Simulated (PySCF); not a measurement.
PySCF input for C₂H₅ClFNSi, SMILES C/N=C/[Si@H](F)Cl, PBE/def2-TZVP. Coordinates come from a PBE0-D3(BJ)/def2-SVP optimisation. The structure was generated by enumeration; whether it is a known compound was not checked. One conformer was computed; it need not be the lowest.

```python
import numpy as np
from pyscf import gto, scf, dft, lo
from pyscf.data import radii
from pyscf.prop.polarizability import rks as pol

mol = gto.M(
    atom='''
    C    -3.32558526   -0.47231254    0.04394912
    N    -1.98227476   -0.42161896   -0.45642858
    C    -1.01769502   -0.28210998    0.35818574
    Si    0.69440996   -0.20855159   -0.38567719
    F     1.57055554   -1.46316728    0.14739671
    Cl    1.62914222    1.49798429    0.28340504
    H    -3.40009612   -0.38194892    1.14544019
    H    -3.79090681   -1.41888877   -0.27521310
    H    -3.91383583    0.33179410   -0.42702777
    H    -1.18103990   -0.19413671    1.45618808
    H     0.66932640   -0.23645687   -1.86217197
    ''',
    basis='def2-TZVP',
    charge=0,
    spin=0,
    max_memory=1600,
    verbose=4,
)
mf = dft.RKS(mol, xc='pbe').density_fit(auxbasis='def2-universal-jkfit')
mf.grids.level = 3
mf.conv_tol = 1e-10
mf.max_cycle = 100
mf.kernel()
mf.analyze()

# [left out here: the lines that compute and print the populations, bond orders and multipoles]
```

Log of the run:

```
PySCF version 2.14.0

[INPUT] verbose = 4
[INPUT] num. atoms = 11
[INPUT] num. electrons = 64
[INPUT] charge = 0
[INPUT] spin (= nelec alpha-beta = 2S) = 0
[INPUT] symmetry False subgroup None
[INPUT] Mole.unit = angstrom
[INPUT] Symbol           X                Y                Z      unit          X                Y                Z       unit  Magmom
[INPUT]  1 C     -3.325585260000  -0.472312540000   0.043949120000 AA   -6.284445345290  -0.892541345798   0.083051800216 Bohr   0.0
[INPUT]  2 N     -1.982274760000  -0.421618960000  -0.456428580000 AA   -3.745956400038  -0.796744363324  -0.862525011624 Bohr   0.0
[INPUT]  3 C     -1.017695020000  -0.282109980000   0.358185740000 AA   -1.923164866134  -0.533110599207   0.676872950325 Bohr   0.0
[INPUT]  4 Si     0.694409960000  -0.208551590000  -0.385677190000 AA    1.312244642570  -0.394105387943  -0.728824261592 Bohr   0.0
[INPUT]  5 F      1.570555540000  -1.463167280000   0.147396710000 AA    2.967919834018  -2.764985433625   0.278539413562 Bohr   0.0
[INPUT]  6 Cl     1.629142220000   1.497984290000   0.283405040000 AA    3.078632613766   2.830780047001   0.535557907921 Bohr   0.0
[INPUT]  7 H     -3.400096120000  -0.381948920000   1.145440190000 AA   -6.425250463996  -0.721778852373   2.164568251170 Bohr   0.0
[INPUT]  8 H     -3.790906810000  -1.418888770000  -0.275213100000 AA   -7.163775634649  -2.681311176521  -0.520077384893 Bohr   0.0
[INPUT]  9 H     -3.913835830000   0.331794100000  -0.427027770000 AA   -7.396077815210   0.626999978747  -0.806965532884 Bohr   0.0
[INPUT] 10 H     -1.181039900000  -0.194136710000   1.456188080000 AA   -2.231841953184  -0.366865212624   2.751796657056 Bohr   0.0
[INPUT] 11 H      0.669326400000  -0.236456870000  -1.862171970000 AA    1.264843583941  -0.446838724572  -3.518995020142 Bohr   0.0

nuclear repulsion = 348.821484819894
number of shells = 90
number of NR pGTOs = 350
number of NR cGTOs = 228
basis = def2-TZVP
ecp = {}


[settings echo left out]
[...]
MO #203 energy= 5.54558701166182   occ= 0
MO #204 energy= 5.58008578338835   occ= 0
MO #205 energy= 6.04987052836702   occ= 0
MO #206 energy= 6.10704516991133   occ= 0
MO #207 energy= 6.27690488285672   occ= 0
MO #208 energy= 6.7249430502517    occ= 0
MO #209 energy= 6.72565440718844   occ= 0
MO #210 energy= 6.74572427477615   occ= 0
MO #211 energy= 6.74877559262571   occ= 0
MO #212 energy= 6.78105262466881   occ= 0
MO #213 energy= 6.80057751454698   occ= 0
MO #214 energy= 7.03151040164295   occ= 0
MO #215 energy= 8.15863958680162   occ= 0
MO #216 energy= 8.16872408216287   occ= 0
MO #217 energy= 8.40738318241751   occ= 0
MO #218 energy= 8.41688471746456   occ= 0
MO #219 energy= 8.57840440267189   occ= 0
MO #220 energy= 10.5542187498909   occ= 0
MO #221 energy= 10.5549570491815   occ= 0
MO #222 energy= 10.7020506321446   occ= 0
MO #223 energy= 11.439588783957    occ= 0
MO #224 energy= 22.0533611071948   occ= 0
MO #225 energy= 22.2177318016703   occ= 0
MO #226 energy= 24.6939750629615   occ= 0
MO #227 energy= 31.9593459054559   occ= 0
MO #228 energy= 56.4407335644139   occ= 0
 ** Mulliken pop on meta-lowdin orthogonal AOs  **
 ** Mulliken pop  **
pop of  0 C 1s            1.99985
pop of  0 C 2s            1.03373
pop of  0 C 3s            0.00356
pop of  0 C 4s            0.00176
pop of  0 C 5s            0.00014
pop of  0 C 2px           0.93941
pop of  0 C 2py           1.14215
pop of  0 C 2pz           1.10620
pop of  0 C 3px           0.00559
pop of  0 C 3py           0.00220
pop of  0 C 3pz           0.00402
pop of  0 C 4px           0.00071
pop of  0 C 4py           0.00013
pop of  0 C 4pz           0.00022
pop of  0 C 3dxy          0.00140
pop of  0 C 3dyz          0.00069
pop of  0 C 3dz^2         0.00153
pop of  0 C 3dxz          0.00192
pop of  0 C 3dx2-y2       0.00135
pop of  0 C 4dxy          0.00007
pop of  0 C 4dyz          0.00005
pop of  0 C 4dz^2         0.00019
pop of  0 C 4dxz          0.00024
pop of  0 C 4dx2-y2       0.00008
pop of  0 C 4f-3          0.00007
pop of  0 C 4f-2          0.00006
pop of  0 C 4f-1          0.00007
pop of  0 C 4f+0          0.00116
pop of  0 C 4f+1          0.00007
pop of  0 C 4f+2          0.00005
pop of  0 C 4f+3          0.00082
pop of  1 N 1s            1.99989
pop of  1 N 2s            1.39006
pop of  1 N 3s            0.01006
pop of  1 N 4s            0.00034
pop of  1 N 5s            0.00006
pop of  1 N 2px           1.10843
pop of  1 N 2py           1.05445
pop of  1 N 2pz           1.58679
pop of  1 N 3px           0.00396
pop of  1 N 3py           0.00167
pop of  1 N 3pz           0.00982
pop of  1 N 4px           0.00041
pop of  1 N 4py           0.00021
pop of  1 N 4pz           0.00061
pop of  1 N 3dxy          0.00051
pop of  1 N 3dyz          0.00191
pop of  1 N 3dz^2         0.00209
pop of  1 N 3dxz          0.00336
pop of  1 N 3dx2-y2       0.00195
pop of  1 N 4dxy          0.00006
pop of  1 N 4dyz          0.00002
pop of  1 N 4dz^2         0.00007
pop of  1 N 4dxz          0.00015
pop of  1 N 4dx2-y2       0.00024
pop of  1 N 4f-3          0.00015
pop of  1 N 4f-2          0.00005
pop of  1 N 4f-1          0.00001
pop of  1 N 4f+0          0.00016
pop of  1 N 4f+1          0.00025
pop of  1 N 4f+2          0.00062
pop of  1 N 4f+3          0.00026
pop of  2 C 1s            1.99985
pop of  2 C 2s            1.07930
pop of  2 C 3s            0.00418
pop of  2 C 4s            0.00369
pop of  2 C 5s            0.00044
pop of  2 C 2px           1.10561
pop of  2 C 2py           0.93589
pop of  2 C 2pz           1.07462
pop of  2 C 3px           0.00424
pop of  2 C 3py           0.00243
pop of  2 C 3pz           0.00582
pop of  2 C 4px           0.00159
pop of  2 C 4py           0.00035
pop of  2 C 4pz           0.00093
pop of  2 C 3dxy          0.00117
pop of  2 C 3dyz          0.00106
pop of  2 C 3dz^2         0.00179
pop of  2 C 3dxz          0.00289
pop of  2 C 3dx2-y2       0.00333
pop of  2 C 4dxy          0.00037
pop of  2 C 4dyz          0.00005
pop of  2 C 4dz^2         0.00044
pop of  2 C 4dxz          0.00053
pop of  2 C 4dx2-y2       0.00031
pop of  2 C 4f-3          0.00039
pop of  2 C 4f-2          0.00005
pop of  2 C 4f-1          0.00011
pop of  2 C 4f+0          0.00084
pop of  2 C 4f+1          0.00030
pop of  2 C 4f+2          0.00082
pop of  2 C 4f+3          0.00064
pop of  3 Si 1s           1.99998
pop of  3 Si 2s           1.99958
pop of  3 Si 3s           0.98593
pop of  3 Si 4s           0.00987
pop of  3 Si 5s           0.00045
pop of  3 Si 2px          1.99980
pop of  3 Si 2py          1.99978
pop of  3 Si 2pz          1.99980
pop of  3 Si 3px          0.58030
pop of  3 Si 3py          0.47602
pop of  3 Si 3pz          0.78235
pop of  3 Si 4px          0.01636
pop of  3 Si 4py          0.01498
pop of  3 Si 4pz          0.01436
pop of  3 Si 5px          0.00149
pop of  3 Si 5py          0.00144
pop of  3 Si 5pz          0.00068
pop of  3 Si 6px          0.00015
pop of  3 Si 6py          0.00012
pop of  3 Si 6pz          0.00011
pop of  3 Si 3dxy         0.01034
pop of  3 Si 3dyz         0.01201
pop of  3 Si 3dz^2        0.01163
pop of  3 Si 3dxz         0.00861
pop of  3 Si 3dx2-y2      0.01351
pop of  3 Si 4dxy         0.00386
pop of  3 Si 4dyz         0.00148
pop of  3 Si 4dz^2        0.00433
pop of  3 Si 4dxz         0.00164
pop of  3 Si 4dx2-y2      0.00357
pop of  3 Si 4f-3         0.00134
pop of  3 Si 4f-2         0.00033
pop of  3 Si 4f-1         0.00071
pop of  3 Si 4f+0         0.00151
pop of  3 Si 4f+1         0.00048
pop of  3 Si 4f+2         0.00020
pop of  3 Si 4f+3         0.00124
pop of  4 F 1s            1.99995
pop of  4 F 2s            1.84977
pop of  4 F 3s            0.00220
pop of  4 F 4s            0.00050
pop of  4 F 5s            0.00006
pop of  4 F 2px           1.87360
pop of  4 F 2py           1.82600
pop of  4 F 2pz           1.90571
pop of  4 F 3px           0.00157
pop of  4 F 3py           0.00103
pop of  4 F 3pz           0.00250
pop of  4 F 4px           0.00040
pop of  4 F 4py           0.00069
pop of  4 F 4pz           0.00022
pop of  4 F 3dxy          0.00273
pop of  4 F 3dyz          0.00171
pop of  4 F 3dz^2         0.00105
pop of  4 F 3dxz          0.00096
pop of  4 F 3dx2-y2       0.00184
pop of  4 F 4dxy          0.00051
pop of  4 F 4dyz          0.00031
pop of  4 F 4dz^2         0.00018
pop of  4 F 4dxz          0.00017
pop of  4 F 4dx2-y2       0.00031
pop of  4 F 4f-3          0.00005
pop of  4 F 4f-2          0.00006
pop of  4 F 4f-1          0.00003
pop of  4 F 4f+0          0.00003
pop of  4 F 4f+1          0.00002
pop of  4 F 4f+2          0.00002
pop of  4 F 4f+3          0.00008
pop of  5 Cl 1s           1.99999
pop of  5 Cl 2s           1.99963
pop of  5 Cl 3s           1.86191
pop of  5 Cl 4s           0.00150
pop of  5 Cl 5s           0.00022
pop of  5 Cl 2px          1.99989
pop of  5 Cl 2py          1.99988
pop of  5 Cl 2pz          1.99989
pop of  5 Cl 3px          1.83547
pop of  5 Cl 3py          1.66540
pop of  5 Cl 3pz          1.88134
pop of  5 Cl 4px          0.00139
pop of  5 Cl 4py          0.00187
pop of  5 Cl 4pz          0.00172
pop of  5 Cl 5px          0.00024
pop of  5 Cl 5py          0.00046
pop of  5 Cl 5pz          0.00021
pop of  5 Cl 6px          0.00009
pop of  5 Cl 6py          0.00011
pop of  5 Cl 6pz          0.00013
pop of  5 Cl 3dxy         0.00658
pop of  5 Cl 3dyz         0.00448
pop of  5 Cl 3dz^2        0.00260
pop of  5 Cl 3dxz         0.00174
pop of  5 Cl 3dx2-y2      0.00496
pop of  5 Cl 4dxy         0.00042
pop of  5 Cl 4dyz         0.00039
pop of  5 Cl 4dz^2        0.00019
pop of  5 Cl 4dxz         0.00016
pop of  5 Cl 4dx2-y2      0.00036
pop of  5 Cl 4f-3         0.00029
pop of  5 Cl 4f-2         0.00033
pop of  5 Cl 4f-1         0.00022
pop of  5 Cl 4f+0         0.00020
pop of  5 Cl 4f+1         0.00008
pop of  5 Cl 4f+2         0.00019
pop of  5 Cl 4f+3         0.00052
pop of  6 H 1s            0.89921
pop of  6 H 2s            0.00475
pop of  6 H 3s            0.00255
pop of  6 H 2px           0.00017
pop of  6 H 2py           0.00004
pop of  6 H 2pz           0.00069
pop of  7 H 1s            0.85155
pop of  7 H 2s            0.00484
pop of  7 H 3s            0.00267
pop of  7 H 2px           0.00019
pop of  7 H 2py           0.00050
pop of  7 H 2pz           0.00012
pop of  8 H 1s            0.85173
pop of  8 H 2s            0.00484
pop of  8 H 3s            0.00267
pop of  8 H 2px           0.00025
pop of  8 H 2py           0.00038
pop of  8 H 2pz           0.00018
pop of  9 H 1s            0.90206
pop of  9 H 2s            0.00598
pop of  9 H 3s            0.00299
pop of  9 H 2px           0.00021
pop of  9 H 2py           0.00007
pop of  9 H 2pz           0.00074
pop of  10 H 1s           1.07709
pop of  10 H 2s           0.00557
pop of  10 H 3s           0.00114
pop of  10 H 2px          0.00016
pop of  10 H 2py          0.00029
pop of  10 H 2pz          0.00459
 [note: PySCF takes these on meta-Lowdin orbitals]
 ** Mulliken atomic charges  **
charge of    0C =     -0.24948
charge of    1N =     -0.17865
charge of    2C =     -0.23402
charge of    3Si =      1.03965
charge of    4F =     -0.47426
charge of    5Cl =     -0.27503
charge of    6H =      0.09259
charge of    7H =      0.14013
charge of    8H =      0.13995
charge of    9H =      0.08794
charge of   10H =     -0.08884
Dipole moment(X, Y, Z, Debye): -2.34693,  0.08410,  0.54714
Mulliken charges [-0.2478 -0.1264 -0.1679  0.6019 -0.2729 -0.2156  0.0911  0.1405  0.1406
  0.0787 -0.0221] spin [0. 0. 0. 0. 0. 0. 0. 0. 0. 0. 0.]
lowdin charges [-0.3398  0.1    -0.3491 -0.1321  0.02    0.2508  0.1046  0.1293  0.1292
  0.114  -0.027 ] spin [0. 0. 0. 0. 0. 0. 0. 0. 0. 0. 0.]
meta_lowdin charges [-0.2495 -0.1786 -0.234   1.0397 -0.4743 -0.275   0.0926  0.1401  0.14
  0.0879 -0.0888] spin [0. 0. 0. 0. 0. 0. 0. 0. 0. 0. 0.]
IAO charges [-0.3226 -0.2108 -0.2957  1.1933 -0.5107 -0.301   0.1183  0.1702  0.17
  0.1123 -0.1232] spin [0. 0. 0. 0. 0. 0. 0. 0. 0. 0. 0.]
bond order C1-N2: Mayer 0.974, Wiberg (Lowdin) 1.418
bond order C1-C3: Mayer 0.047, Wiberg (Lowdin) 0.309
bond order N2-C3: Mayer 1.878, Wiberg (Lowdin) 2.286
bond order N2-Si4: Mayer 0.084, Wiberg (Lowdin) 0.262
bond order C3-Si4: Mayer 0.960, Wiberg (Lowdin) 1.112
bond order Si4-F5: Mayer 1.153, Wiberg (Lowdin) 1.735
bond order Si4-Cl6: Mayer 1.185, Wiberg (Lowdin) 1.851
bond order C1-H7: Mayer 0.950, Wiberg (Lowdin) 0.910
bond order C1-H8: Mayer 0.948, Wiberg (Lowdin) 0.903
bond order C1-H9: Mayer 0.948, Wiberg (Lowdin) 0.903
bond order C3-H10: Mayer 0.902, Wiberg (Lowdin) 0.854
bond order Si4-H11: Mayer 0.924, Wiberg (Lowdin) 0.910
dipole / D [-2.3469  0.0841  0.5471] traceless quadrupole (Buckingham) / D A [[ 4.703   2.156  -4.0009]
 [ 2.156  -3.7938 -0.1588]
 [-4.0009 -0.1588 -0.9093]]
ESP charges [-0.2424 -0.3341  0.2838  0.1325 -0.157  -0.1009  0.0833  0.1483  0.1392
  0.0239  0.0234]
Isotropic polarizability 71.7401767119
Polarizability anisotropy 31.8993072836
 [note: PySCF forms this from the diagonal elements only, so it depends on the axes; the rotationally invariant anisotropy is larger, as it also takes in xy = 10.39, xz = 2.56 and yz = 3.99 bohr^3]
```

Self-consistency was reached.

Cost: roughly 110 core-seconds.
